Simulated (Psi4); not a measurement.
germanium monotelluride (GeTe), singlet, at a GFN2-xTB geometry (core potentials on Te).

Input for Psi4:
```
memory 2 GB

molecule {
0 1
Ge   -0.00000000   -0.00000000   -1.45814979
Te    0.00000000    0.00000000    0.89732295
}

set {
  basis def2-svp
}

energy('b3lyp')
print_variables()
```

**Question.** Predict the total energy from B3LYP/def2-SVP run with Psi4 1.11.

**Answer.** -2344.9291 Eh

**Question.** What dipole moment does B3LYP/def2-SVP give?

**Answer.** 1.16 D

**Question.** What nuclear repulsion energy does B3LYP/def2-SVP give?

**Answer.** 172.5378 Eh

**Question.** Estimate the number of basis functions that B3LYP/def2-SVP returns for this input.

**Answer.** 58
